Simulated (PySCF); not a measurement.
C5H11O3, charge -1, singlet, at a GFN2-xTB geometry (a state made from the parent by changing its charge) (in this run its highest filled SCF level lies above zero, so its values depend strongly on the basis, on diffuse functions most of all). Base run: PySCF with PBE0/STO-3G.

Here is a job for PySCF.
```python
from pyscf import gto, scf, dft

mol = gto.M(
    atom='''
C    -3.93813186    0.42639056   -0.18092036
O    -2.66673274    0.37620914    0.39975709
C    -1.67106276   -0.04251117   -0.51103363
C    -0.30625530   -0.04512537    0.17319723
O     0.62913748   -0.50248614   -0.75970812
C     1.92040989   -0.78570668   -0.19492530
C     2.73596814    0.41856462    0.40718386
O     3.94841891    0.08901534    0.74170506
H    -4.25123502   -0.56067449   -0.54990048
H    -3.96872453    1.13338012   -1.02186076
H    -4.62798104    0.75731419    0.59446895
H    -1.89534388   -1.05535982   -0.88046116
H    -1.63840267    0.63301139   -1.37882993
H    -0.33803835   -0.70667956    1.05412469
H    -0.07216048    0.96936563    0.52334192
H     2.49653426   -1.20090522   -1.02455141
H     1.81384710   -1.56113191    0.57912330
H     2.65500603    1.24483778   -0.38776092
H     2.09434067    0.81526367    1.27726250
''',
    basis='sto-3g',
    charge=-1,
    verbose=4,
)

mf = dft.RKS(mol)
mf.xc = 'pbe0'
mf.kernel()
```

Each row names what was changed in the base input (with any setting that the change needs).

```json
[
 {"change": "base", "ΔE vs base (µEh)": "0.0", "SCF cycles": "11"},
 {"change": "diis_space = 4", "ΔE vs base (µEh)": "0.0", "SCF cycles": "12"},
 {"change": "init_guess = sap", "ΔE vs base (µEh)": "0.0", "SCF cycles": "21"},
 {"change": "conv_tol = 1e-4", "ΔE vs base (µEh)": "0.4", "SCF cycles": "7"},
 {"change": "init_guess = 1e", "ΔE vs base (µEh)": "0.0", "SCF cycles": "21"},
 {"change": "diis_space = 12", "ΔE vs base (µEh)": "0.0", "SCF cycles": "11"},
 {"change": "DIIS = ADIIS", "ΔE vs base (µEh)": "0.0", "SCF cycles": "14"},
 {"change": "diis_space = 2", "ΔE vs base (µEh)": "0.0", "SCF cycles": "25"},
 {"change": "init_guess = vsap", "ΔE vs base (µEh)": "0.0", "SCF cycles": "12"},
 {"change": "diis = off; damp = 0.3 (with mf.diis_start_cycle = 200; with mf.max_cycle = 150)", "ΔE vs base (µEh)": "0.0", "SCF cycles": "32"},
 {"change": "solver = newton", "ΔE vs base (µEh)": "0.0", "SCF cycles": "-"},
 {"change": "level_shift = 0.3 (with mf.max_cycle = 100)", "ΔE vs base (µEh)": "0.0", "SCF cycles": "14"},
 {"change": "diis_space = 20", "ΔE vs base (µEh)": "0.0", "SCF cycles": "11"}
]
```
